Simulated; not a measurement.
Reactions of `NB(F)[O][GeH3]`.

Isolated molecules relaxed with PBE0-D4/def2-TZVP; ΔE leaves out vibrations. CCSD(T)/CBS adds triple-zeta CCSD(T) − MP2 to the extrapolated MP2 energy (def2 sets, frozen cores). This one scheme is used for every species. For Ge outer-core shells are correlated without core-valence functions, which leaves a few kJ/mol of doubt a bond. Scalar relativity is left out up to krypton. One conformer a species, not always the lowest.

(1) Order these by ΔE at CCSD(T)/CBS, lowest first. (Best estimate.)
A. `NB(F)[O][GeH3]` + `CSC` → `CSB(N)F` + `C[O][GeH3]`
B. `NB(F)[O][GeH3]` + `CSS` → `CS[S][GeH3]` + `NB(O)F`
C. `NB(F)[O][GeH3]` + H₂ → GeH₄ + `NB(O)F`
D. `NB(F)[O][GeH3]` + `ClBCCl` → `NB(F)Cl` + `ClBC[O][GeH3]`

Largest T1 diagnostic: 0.012, for `ClBC[O][GeH3]`.

Results:

(1) B (-3.1 kcal/mol), C (+3.8 kcal/mol), D (+18.6 kcal/mol), A (+29.5 kcal/mol).

Wall-clock times of runs on species here: PBE0-D4/def2-TZVP vibrational analysis (9 runs), 0.15 s to 2.3 min each. They ran on 2 to 4 threads of Arm Neoverse V1 (where recorded). Some shared hosts; development build.
